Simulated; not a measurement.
`[SiH3][CH]([SiH3])[GaH2]` + H–F → `F[CH]([SiH3])[GaH2]` + SiH₄ at 298.15 K and 1 bar (substitution at a C–Si bond).

Computed with an electronic-structure code on PBE0-D4/def2-TZVP structures; ΔE is electronic, products minus reactants. CCSD(T)/CBS adds triple-zeta CCSD(T) − MP2 to the extrapolated MP2 energy (def2 sets, frozen cores). This one scheme is used for every species. For Ga outer-core shells are correlated without core-valence functions, which leaves a few kJ/mol of doubt a bond. Scalar relativity is left out up to krypton.

```tsv
species	CCSD(T)/CBS energy (Eh)	H − E (kJ/mol)	S (J/(mol·K))
`[SiH3][CH]([SiH3])[GaH2]`	-2545.55189	235.7	398.2
H–F	-100.39570	33.5	173.6
`F[CH]([SiH3])[GaH2]`	-2354.42561	170.4	355.5
SiH₄	-291.46306	92.1	204.8
```

H − E and S are ideal-gas, rigid-rotor, harmonic terms from PBE0-D4/def2-TZVP, for one conformer and one mirror image of each species. 1 Eh = 2625.50 kJ/mol, R = 8.31446 J/(mol·K).

Question: By hand: ΔE, ΔH, ΔS and ΔG.

Answer: ΔE = (-2354.42561) + (-291.46306) − (-2545.55189) − (-100.39570) = 0.05892 Eh = 154.7 kJ/mol. Δ(H − E) = 170.4 + 92.1 − 235.7 − 33.5 = -6.7, so ΔH = 148.0 kJ/mol. ΔS = 355.5 + 204.8 − 398.2 − 173.6 = -11.5 J/(mol·K). ΔG = 148.0 − 298.15 × (-11.5)/1000 = 151.4 kJ/mol.

Question: By hand: the equilibrium constant, and the temperature at which ΔG would vanish if ΔH and ΔS stayed fixed.

Answer: log₁₀ K = −ΔG/(RT ln 10) = -26.5. ΔH and −TΔS have one sign here, so there is no such temperature.

The number of gas molecules stays the same, so ΔS is small and ΔH decides. A doubt of 5 kJ/mol in ΔE shifts log₁₀ K by 0.9 here. Other conformers and mirror images would add mixing entropy, several J/(mol·K) or more a flexible species. Modes under 60 cm⁻¹, often nearly free rotors, make the harmonic entropy too high. These are equilibria of isolated gas molecules and say nothing of rates. Largest T1 diagnostic: 0.013 (customary marks: 0.02 for closed shells, 0.045 for open ones).

ΔS is within the doubt of such terms, so its sign, and with it that verdict, could turn.

Wall-clock times of runs on species here (2 to 13 atoms): PBE0-D4/def2-TZVP relaxation (4 runs), 0.76 s to 2.8 min each; PBE0-D4/def2-TZVP vibrational analysis (4 runs), 1.2 s to 4.1 min each. They ran on 2 to 4 threads of Arm Neoverse V1 or Arm Neoverse V2 (where recorded). Some hosts were shared, so the times are rough. The program was a development build.
